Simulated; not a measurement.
Species: Tb3+. Configuration: [Kr] 4d10 4f9 5s2 5p5 (not the ground configuration).

Method: scalar-relativistic Kohn-Sham, SCAN, spin-unpolarised, spherical densities, finite nucleus; meta-GGA in the generalised Kohn-Sham scheme; Fermi nuclear charge, rms radius 5.06 fm; computed with a radial shooting solver on a logarithmic mesh with Libxc functionals.

Energy parts (hartree):
| part | energy |
|---|---|
| total | -11707.4793 |
| kinetic | 12599.6728 |
| electron-nucleus | -28546.5118 |
| Hartree | 4495.5389 |
| exchange-correlation | -256.1792 |

Orbitals (lengths in bohr, moments of r in powers of bohr):
[
 {"orbital": "1s", "occ.": "2", "eigenvalue (hartree)": "-1909.361", "<r^4>": "1.064e-06", "<1/r>": "73.09"},
 {"orbital": "2s", "occ.": "2", "eigenvalue (hartree)": "-318.2010", "<r^4>": "0.0001680", "<1/r>": "16.99"},
 {"orbital": "2p", "occ.": "6", "eigenvalue (hartree)": "-282.7157", "<r^4>": "0.0001263", "<1/r>": "15.81"},
 {"orbital": "3s", "occ.": "2", "eigenvalue (hartree)": "-71.72008", "<r^4>": "0.006431", "<1/r>": "6.253"},
 {"orbital": "3p", "occ.": "6", "eigenvalue (hartree)": "-60.69674", "<r^4>": "0.006774", "<1/r>": "5.862"},
 {"orbital": "3d", "occ.": "10", "eigenvalue (hartree)": "-46.34569", "<r^4>": "0.005407", "<1/r>": "5.553"},
 {"orbital": "4s", "occ.": "2", "eigenvalue (hartree)": "-15.17109", "<r^4>": "0.1592", "<1/r>": "2.622"},
 {"orbital": "4p", "occ.": "6", "eigenvalue (hartree)": "-11.52599", "<r^4>": "0.2099", "<1/r>": "2.408"},
 {"orbital": "4d", "occ.": "10", "eigenvalue (hartree)": "-6.51330", "<r^4>": "0.3352", "<1/r>": "2.120"},
 {"orbital": "5s", "occ.": "2", "eigenvalue (hartree)": "-2.78604", "<r^4>": "5.426", "<1/r>": "1.012"},
 {"orbital": "5p", "occ.": "5", "eigenvalue (hartree)": "-1.91003", "<r^4>": "10.28", "<1/r>": "0.8570"},
 {"orbital": "4f", "occ.": "9", "eigenvalue (hartree)": "-1.12163", "<r^4>": "2.604", "<1/r>": "1.531"}
]

The highest occupied level is 4f at -30.521 eV. The electron density at the nucleus is 7.2e+05 e/bohr^3 (large components only). Summed over all electrons, <r^2> = 34.26 bohr^2, which gives a Langevin (diamagnetic) susceptibility term of -27.1 x 10^-6 cm^3/mol.

The calculation behind this needed 0.16 s on one thread (processor not recorded).
